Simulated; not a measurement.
Reaction (ligand exchange at the Si–O bond): `O[SiH2]OCF` + `CN[SiH2]Cl` → `CN([SiH2]O)[SiH2]Cl` + `OCF`

Computed with an electronic-structure code on PBE0-D4/def2-TZVP structures; ΔE is electronic, products minus reactants. CBS: MP2 limit from def2 TZ/QZ plus the TZ coupled-cluster correction, frozen cores. DFT in def2-TZVPP. B3LYP here is the variant with VWN-RPA as its local correlation; programs differ in this. Each species was taken in one conformer, which may not be the lowest.

`O[SiH2]OCF`:

Z-matrix (Å, degrees):
```
Si
O 1 1.653
O 1 1.640 2 111.8
H 1 1.475 2 111.6 3 -117.3
H 1 1.480 2 103.2 3 120.7
C 2 1.373 1 125.6 3 56.3
H 3 0.958 1 118.2 2 71.4
F 6 1.376 2 110.5 1 68.0
H 6 1.092 2 108.5 1 -174.3
H 6 1.096 2 111.9 1 -51.0
```

`CN[SiH2]Cl`:

```xyz
10

C    -0.511    1.316    0.033
N    -0.019    0.144   -0.665
Si    0.663   -1.202    0.113
Cl   -0.673   -2.330    1.230
H    -1.563    1.231    0.328
H    -0.396    2.211   -0.583
H     0.075    1.469    0.942
H    -0.456   -0.005   -1.561
H     1.209   -2.104   -0.923
H     1.672   -0.730    1.087
```

`CN([SiH2]O)[SiH2]Cl`:

Z-matrix (Å, degrees):
```
C
N 1 1.463
H 1 1.092 2 110.5
H 1 1.094 2 111.2 3 -118.9
H 1 1.095 2 111.8 3 120.3
Si 2 1.734 1 117.6 3 179.4
Si 2 1.707 1 120.4 3 -11.5
O 6 1.640 2 109.2 1 155.2
H 6 1.481 2 112.8 1 -88.4
H 6 1.489 2 106.7 1 32.2
Cl 7 2.079 2 112.2 1 -94.2
H 7 1.480 2 108.7 1 22.8
H 7 1.476 2 111.5 1 148.0
H 8 0.960 6 117.9 2 -59.3
```

`OCF`:

Z-matrix (Å, degrees):
```
C
F 1 1.381
O 1 1.370 2 111.1
H 1 1.091 2 107.8 3 -117.4
H 1 1.096 2 106.3 3 123.2
H 3 0.962 1 109.3 2 70.7
```

```
             level  ΔE (eV)
           PBE0-D4     0.35
          B3LYP-D4     0.40
               PBE     0.41
SCS-MP2/def2-TZVPP     0.41
```

(1) What does CCSD(T)/CBS give? (Estimate.)

Largest T1 diagnostic among the species: 0.012.

## Answers

(1) The calculation gave: +0.39 eV. The listed levels differ from it by -0.04, 0.01, 0.02, 0.02 eV.

In def2-TZVPP, CCSD(T) changes the Hartree–Fock value by −0.21 eV (the triples alone add −0.03 eV) and MP2 changes it by −0.22 eV. The D4 term adds −0.12 eV with B3LYP and −0.07 eV with PBE0; it sums over pairs of atoms, weighted by their polarisabilities, and B3LYP, whose exchange is more repulsive, gets the larger term.

CCSD(T)/CBS has its own doubt, a few kJ/mol and more with outer-core shells, so smaller differences from it don't rank the levels.

Wall times of runs on species here (6 to 14 atoms): PBE0-D4/def2-TZVPP single point (4 runs), 0.9 to 3.9 s each on 2 to 4 threads, plus one NVIDIA H100 GPU for one of the runs; B3LYP-D4/def2-TZVPP single point (4 runs), 1.1 to 6 s each on 2 to 4 threads, plus one NVIDIA H100 GPU for one of the runs; CCSD(T)/def2-TZVPP single point (4 runs), 7.5 s to 3.5 min each on 2 to 4 threads, plus one NVIDIA H100 GPU for one of the runs; PBE0-D4/def2-TZVP relaxation (4 runs), 6.5 s to 2.8 min each on 2 to 4 threads, plus one NVIDIA H100 GPU for one of the runs; PBE0-D4/def2-TZVP vibrational analysis (2 runs), 24 s to 2.5 min each on 2 threads. They ran on AMD EPYC 7R13 or Arm Neoverse N1 (where recorded). Some hosts and some GPUs were shared with other jobs. The program was a development build.
